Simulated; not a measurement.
The numbers below are computed, except where a source is named.
Question: Coulomb parameter of the 4f shell of the europium ion Eu+ in the model configuration [Xe] 4f6.5 6s1.5, as a second difference U = [E(n + 0.25) + E(n - 0.25) - 2 E(n)] / (0.25)^2 with all orbitals relaxed. "Bare": the charge of the atom changes with n. "Screened": the 6s shell takes up the change at fixed total charge, which measures U(4f,4f) + U(6s,6s) - 2 U(4f,6s). Code: a radial shooting solver on a logarithmic mesh with Libxc functionals. Model: scalar-relativistic Kohn-Sham, r2SCAN, spin-unpolarised, spherical densities, finite nucleus; meta-GGA in the generalised Kohn-Sham scheme; Fermi nuclear charge, rms radius 5.1115 fm. Estimate both.

Answer: U(bare) = 15.175 eV, U(screened by 6s) = 6.526 eV, against the Slater integral F0(4f,4f) = 27.809 eV with frozen orbitals.

Timing: 5 timed runs behind this needed 0.17 to 0.18 s of wall time each (median 0.18 s), on one thread (processor not recorded).
